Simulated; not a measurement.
Spin polarisation of the 4p3 shell in Br2+. Start: [Ar] 3d10 4s2 4p(up 1.5, down 1.5); electrons of 4p are moved from spin down to spin up, other shells keep equal spins. Calculated with a radial shooting solver on a logarithmic mesh with Libxc functionals: non-relativistic Kohn-Sham, TPSS, spin-polarised, spherical densities, point nucleus; meta-GGA in the generalised Kohn-Sham scheme. Estimate the energy gained and the exchange splitting at a moment of 3 Bohr magnetons.

Answer. At moment 3 the spin-polarisation energy is -2.636 eV and the 4p exchange splitting 3.612 eV, that is 1.204 eV per Bohr magneton; E = -I m^2/4 would give I = 1.172 eV.

Time and hardware: two timed runs behind this needed 0.16 s of wall time each, on one thread (processor not recorded).
